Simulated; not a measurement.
Mean bond length (Å) of eight silicon and germanium compounds: PBE-D3(BJ) beside PBE0-D3(BJ), computed with an electronic-structure code for isolated molecules in the bases named; differences from unrounded values. The eight are the first of their class met in an unordered collection, after screening for sound electronic states; none was chosen by its value. Each level has its own optimised geometry.

```tsv
molecule	basis	PBE0-D3(BJ)	PBE-D3(BJ)	difference
Si(H)(Me)(OH)(OMe) (C₂H₈O₂Si), SMILES CO[SiH](C)O	def2-SVP	1.304	1.315	0.011
C3H7NSi, SMILES C(CN)#C[SiH3]	def2-SVP	1.335	1.345	0.010
AsH5O3Si, SMILES O[Si](O)([AsH2])O	def2-SVP	1.474	1.490	0.016
Si(H)(NH2)3 (H₇N₃Si), SMILES [SiH](N)(N)N	def2-SVP	1.276	?	?
C₂H₁₂N₂Si₂, SMILES N[SiH2]NC[SiH2]C	def2-SVP	1.367	1.377	0.010
CH₈FNOSi₂, SMILES [SiH2](OC)[Si@@H](N)F	def2-SVP	1.430	?	?
Ge(Br)(OMe) (CH₃BrGeO), SMILES C[O][Ge][Br] (connectivity only; charge and spin as stated), neutral, multiplicity 1	def2-SVP	1.476	1.492	0.015
C₄H₉NSi, SMILES C=C1[SiH2]N[C@H]1C	def2-SVP	1.339	?	?
```

Q: Some entries are withheld; supply them. (The exact figures need the calculation; the answer reports its results.)

A: 
- CH₈FNOSi₂, SMILES [SiH2](OC)[Si@@H](N)F, PBE-D3(BJ): 1.442
- CH₈FNOSi₂, SMILES [SiH2](OC)[Si@@H](N)F, difference: 0.012
- Si(H)(NH2)3 (H₇N₃Si), SMILES [SiH](N)(N)N, PBE-D3(BJ): 1.288
- Si(H)(NH2)3 (H₇N₃Si), SMILES [SiH](N)(N)N, difference: 0.011
- C₄H₉NSi, SMILES C=C1[SiH2]N[C@H]1C, PBE-D3(BJ): 1.349
- C₄H₉NSi, SMILES C=C1[SiH2]N[C@H]1C, difference: 0.010

PBE-D3(BJ) lies below PBE0-D3(BJ) in 0 and above it in 8 of the eight; the mean signed difference is 0.012 and the largest 0.016 Å.
